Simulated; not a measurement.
Values are calculated unless marked as measured or tabulated.
Species: Pu2+. Configuration: [Rn] 5f6.

Level of theory: scalar-relativistic Kohn-Sham, LDA (Slater exchange, Perdew-Wang correlation), spin-polarised, spherical densities, finite nucleus; open shells are filled with parallel spins first (spin-orbit coupling, left out, can overturn this in heavy ions); Fermi nuclear charge, rms radius 5.8948 fm (a radial shooting solver on a logarithmic mesh with Libxc functionals).

Energy parts (eV):
total: -803664.57
kinetic: 952078.21
electron-nucleus: -2040171.11
Hartree: 297383.39
exchange-correlation: -12955.05

Orbitals (lengths in bohr, moments of r in powers of bohr; <r^-3> diverges for s and p1/2; r(90%) holds 90 % of the orbital's charge):
| orbital | occ. | eigenvalue (eV) | r(90%) | <r> | <r^-3> | <1/r> |
|---|---|---|---|---|---|---|
| 1s up | 1 | -122098.0 | 0.0246 | 0.01323 | - | 127.3 |
| 1s down | 1 | -122098.0 | 0.0246 | 0.01323 | - | 127.3 |
| 2s up | 1 | -23031.64 | 0.0868 | 0.05553 | - | 30.04 |
| 2s down | 1 | -23031.61 | 0.0868 | 0.05553 | - | 30.04 |
| 2p up | 3 | -19014.01 | 0.0851 | 0.05201 | 52030 | 24.82 |
| 2p down | 3 | -19013.98 | 0.0851 | 0.05201 | 52030 | 24.82 |
| 3s up | 1 | -5864.223 | 0.211 | 0.1433 | - | 11.06 |
| 3s down | 1 | -5863.664 | 0.211 | 0.1433 | - | 11.06 |
| 3p up | 3 | -4754.254 | 0.221 | 0.1480 | 12720 | 9.594 |
| 3p down | 3 | -4753.676 | 0.221 | 0.1479 | 12720 | 9.594 |
| 3d up | 5 | -3817.726 | 0.208 | 0.1347 | 1388 | 8.881 |
| 3d down | 5 | -3817.260 | 0.208 | 0.1347 | 1388 | 8.881 |
| 4s up | 1 | -1520.432 | 0.443 | 0.3096 | - | 4.835 |
| 4s down | 1 | -1520.014 | 0.443 | 0.3096 | - | 4.835 |
| 4p up | 3 | -1157.862 | 0.482 | 0.3343 | 3386 | 4.232 |
| 4p down | 3 | -1157.476 | 0.482 | 0.3343 | 3385 | 4.231 |
| 4d up | 5 | -802.6129 | 0.512 | 0.3464 | 337.9 | 3.823 |
| 4d down | 5 | -802.1896 | 0.512 | 0.3463 | 337.9 | 3.823 |
| 4f up | 7 | -429.8738 | 0.526 | 0.3406 | 76.24 | 3.483 |
| 4f down | 7 | -429.2790 | 0.526 | 0.3404 | 76.25 | 3.484 |
| 5s up | 1 | -350.4784 | 0.903 | 0.6398 | - | 2.199 |
| 5s down | 1 | -348.5660 | 0.901 | 0.6385 | - | 2.205 |
| 5p up | 3 | -236.9327 | 1.03 | 0.7217 | 823.0 | 1.890 |
| 5p down | 3 | -234.5013 | 1.02 | 0.7199 | 829.6 | 1.896 |
| 5d up | 5 | -120.2393 | 1.23 | 0.8450 | 67.13 | 1.570 |
| 5d down | 5 | -117.3014 | 1.23 | 0.8426 | 67.83 | 1.576 |
| 5f up | 6 | -16.4723 | 2.23 | 1.366 | 6.610 | 0.9845 |
| 5f down | 0 | -13.5642 | 2.38 | 1.428 | 6.327 | 0.9584 |
| 6s up | 1 | -63.6693 | 2.01 | 1.413 | - | 0.9344 |
| 6s down | 1 | -60.6745 | 2.03 | 1.424 | - | 0.9260 |
| 6p up | 3 | -36.8228 | 2.53 | 1.753 | 129.2 | 0.7361 |
| 6p down | 3 | -34.4985 | 2.58 | 1.784 | 122.6 | 0.7218 |

The highest occupied level is 5f up at -16.472 eV. The density falls to 0.001 e/bohr^3 at r = 3.72 bohr. The electron density at the nucleus is 7.989e+06 e/bohr^3 (large components only). The spin density at the nucleus is -18.97 e/bohr^3 (1s 0.03, 2s -2.55, 3s -11.58, 4s 8.69, 5s -51.88, 6s 38.32).

The calculation behind this needed 0.36 s on one thread (processor not recorded).
